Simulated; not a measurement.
Results of a calculation; reference values are marked as such.
Task: Valence configurations of the rutherfordium ion Rf3+ (all share [Rn]). Code: a radial shooting solver on a logarithmic mesh with Libxc functionals. Model: Dirac Kohn-Sham, PBE, spin-unpolarised, spherical densities, finite nucleus; open shells are shared between the two j in proportion to 2j + 1; Fermi nuclear charge, rms radius 5.95 fm (estimated from 0.836 A^(1/3) + 0.57 fm). Order these by energy: 5f14 6d1; 5f13.5 7s1 7p0.5; 5f13 6d1 7s1; 5f14 7s1; 5f13 6d1.5 7s0.5; 5f12 7s1 7p2; 5f12 6d2 7s1; 5f12.5 6d1 7s1.5; 5f13 6d1 7p1; 5f12.5 7s2 7p0.5.

Result: From the lowest, in eV above it: 5f14 7s1 0.000; 5f14 6d1 1.322; 5f13.5 7s1 7p0.5 13.786; 5f13 6d1 7s1 20.569; 5f13 6d1.5 7s0.5 20.825; 5f13 6d1 7p1 29.316; 5f12.5 6d1 7s1.5 32.355; 5f12.5 7s2 7p0.5 37.409; 5f12 6d2 7s1 45.076; 5f12 7s1 7p2 66.241. NIST lists [Rn] 5f14 7s1 as the ground configuration; this level of theory agrees among the configurations tried. The energies are those of spherical spin-averaged densities, not of single terms.

Timing: 10 timed runs behind this took 0.19 to 0.21 s of wall time each (median 0.2 s), on one thread (processor not recorded).
